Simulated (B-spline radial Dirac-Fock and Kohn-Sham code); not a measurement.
# Characteristic X-ray lines: Hs¹²⁺

System: the Hs¹²⁺ ion, configuration [Rn] 5f10 (tabulated as the ground configuration, which this calculation does not bear out).

Method: Dirac-Fock energy differences between relaxed states, corrected for Breit and QED terms. Computed with a radial atomic solver. A line energy is the difference of two single-hole energies; the list is a selection of electric-dipole transitions between resolved j subshells. No correlation.

| line | energy (eV) | wavelength (Å) |
| --- | --- | --- |
| K-P3 | 173035.3 | 0.071653 |
| K-P2 | 172992.7 | 0.071670 |
| K-O3 | 172641.9 | 0.071816 |
| K-O2 | 172476.6 | 0.071885 |
| K-N3 | 171226.2 | 0.072410 |
| K-N2 | 170630.5 | 0.072662 |
| K-M3 | 166326.8 | 0.074543 |
| K-M2 | 164222.2 | 0.075498 |
| K-L3 | 148038.1 | 0.083752 |
| K-L2 | 139321.5 | 0.088991 |
| L1-P3 | 34772.1 | 0.35656 |
| L1-P2 | 34729.5 | 0.35700 |
